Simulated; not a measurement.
Reactions of C$_{2}$H$_{5}$FGe (`C[CH2][Ge][F]`).

Computed with an electronic-structure code on PBE0-D4/def2-TZVP structures; ΔE is electronic, products minus reactants. CCSD(T)/CBS is the MP2 limit (def2-TZVPP, def2-QZVPP) plus CCSD(T) − MP2 in def2-TZVPP, frozen cores. This one scheme is used for every species, atoms too. Double bonds are as drawn, so ΔE can hold a change between cis and trans. Functionals use def2-TZVPP. No spin–orbit coupling; open shells (•) take unrestricted orbitals. Spin–orbit coupling would lower the free atoms: a little for C, F; clearly for Ge. For Ge outer-core shells are correlated without core-valence functions, so the limit isn't a true one: a few kJ/mol of doubt a bond, and 10 to 20 or more in all where bonds break to atoms. Scalar relativity is left out up to krypton. Each species was taken in one conformer, which may not be the lowest.

```csv
reaction,ωB97M-V (eV),MP2/CBS(def2) (eV),r2SCAN-D4 (eV)
`C[CH2][Ge][F]` + `BN=CO` → `B/N=C\OCC` + `[F][GeH]`,0.82,0.99,0.84
`C[CH2][Ge][F]` + `CC(C)(C)O` → `CC(C)(C)[O][Ge][F]` + `CC`,-1.38,-1.40,-1.42
`C[CH2][Ge][F]` + `[SiH3]N[SiH3]` → `[F][Ge][N]([SiH3])[SiH3]` + `CC`,-1.20,-1.27,-1.25
`C[CH2][Ge][F]` + NH₃ → `C[CH2][Ge][NH2]` + H–F,0.48,0.30,0.45
`C[CH2][Ge][F]` → 2 C• + F• + Ge• + 5 H•,34.42,34.93,34.44
`C[CH2][Ge][F]` → `F/C=[CH]/[GeH3]`,1.76,1.80,1.61
`C[CH2][Ge][F]` + H₂O → `[OH][Ge][F]` + `CC`,-1.40,-1.33,-1.44
`C[CH2][Ge][F]` + H₂ → `[CH3][Ge][F]` + CH₄,-0.84,-0.78,-0.84
`C[CH2][Ge][F]` + H₂ → `[F][GeH]` + `CC`,-0.25,-0.09,-0.20
`C[CH2][Ge][F]` + `N[SiH2][AlH2]` → `CN[SiH2][AlH2]` + `[CH3][Ge][F]`,0.34,0.39,0.33
```

Task: Give the CCSD(T)/CBS values in the same order. (Estimate.)

Result: Computed: 0.90, -1.35, -1.21, 0.35, 34.48, 1.73, -1.30, -0.81, -0.18, 0.36 eV.

Largest T1 diagnostic: 0.015, for `BN=CO`.

Wall-clock times of runs on species here (2 to 16 atoms): PBE0-D4/def2-TZVPP single point (20 runs), 0.05 to 6 s each on 2 to 8 threads, plus one NVIDIA H100 GPU for one of the runs; PBE0-D4/def2-TZVP vibrational analysis (16 runs), 0.15 s to 2.8 min each on 2 to 8 threads, plus one NVIDIA H100 GPU for one of the runs. They ran on various AMD EPYC, Arm Neoverse and Intel Xeon processors (where recorded). Some hosts and some GPUs were shared, and the program was a development build.
